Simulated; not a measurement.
`N=C(F)[SiH3]` + `CC` → `CCC(=N)[SiH3]` + H–F at 298.15 K and 1 bar (formal exchange of groups at a C–F bond).

Program: an electronic-structure code. Geometries: PBE0-D4/def2-TZVP. ΔE: electronic, gas phase. CCSD(T)/CBS is the MP2 limit (def2-TZVPP, def2-QZVPP) plus CCSD(T) − MP2 in def2-TZVPP, frozen cores. This one scheme is used for every species. Each species was taken in one conformer, which may not be the lowest.

| species | CCSD(T)/CBS energy (Eh) | H − E (kJ/mol) | S (J/(mol·K)) |
| --- | --- | --- | --- |
| `N=C(F)[SiH3]` | -483.99849 | 143.3 | 305.4 |
| `CC` | -79.71954 | 207.7 | 227.7 |
| `CCC(=N)[SiH3]` | -463.32794 | 316.8 | 351.0 |
| H–F | -100.39570 | 33.5 | 173.6 |

H − E and S are ideal-gas, rigid-rotor, harmonic terms from PBE0-D4/def2-TZVP, for one conformer and one mirror image of each species. 1 Eh = 2625.50 kJ/mol, R = 8.31446 J/(mol·K).

Question: By hand: ΔE, ΔH, ΔS and ΔG.

Answer: ΔE = (-463.32794) + (-100.39570) − (-483.99849) − (-79.71954) = -0.00561 Eh = -14.7 kJ/mol. Δ(H − E) = 316.8 + 33.5 − 143.3 − 207.7 = -0.7, so ΔH = -15.4 kJ/mol. ΔS = 351.0 + 173.6 − 305.4 − 227.7 = -8.5 J/(mol·K). ΔG = -15.4 − 298.15 × (-8.5)/1000 = -12.9 kJ/mol.

Question: By hand: the equilibrium constant, and the temperature at which ΔG would vanish if ΔH and ΔS stayed fixed.

Answer: log₁₀ K = −ΔG/(RT ln 10) = 2.3. ΔG = 0 at ΔH/ΔS = 1812 K, though so small a ΔS makes that figure unsure.

The number of gas molecules stays the same, so ΔS is small and ΔH decides. A doubt of 5 kJ/mol in ΔE shifts log₁₀ K by 0.9 here. Other conformers and mirror images would add mixing entropy, several J/(mol·K) or more a flexible species. These are equilibria of isolated gas molecules and say nothing of rates. Largest T1 diagnostic: 0.014 (customary marks: 0.02 for closed shells, 0.045 for open ones).

Wall-clock times of runs on species here (2 to 14 atoms): PBE0-D4/def2-TZVPP single point (4 runs), 0.15 to 5.5 s each on 2 to 4 threads; CCSD(T)/def2-TZVPP single point (4 runs), 0.25 s to 5.4 min each on 2 to 4 threads; MP2/def2-QZVPP single point (2 runs), 12 to 56 s each on 2 to 4 threads; CCSD(T)/def2-QZVPP single point (2 runs), 0.75 s to 4.8 min each on 2 threads. They ran on Arm Neoverse V1 or Arm Neoverse V2 (where recorded). Some hosts were shared, and the program was a development build.
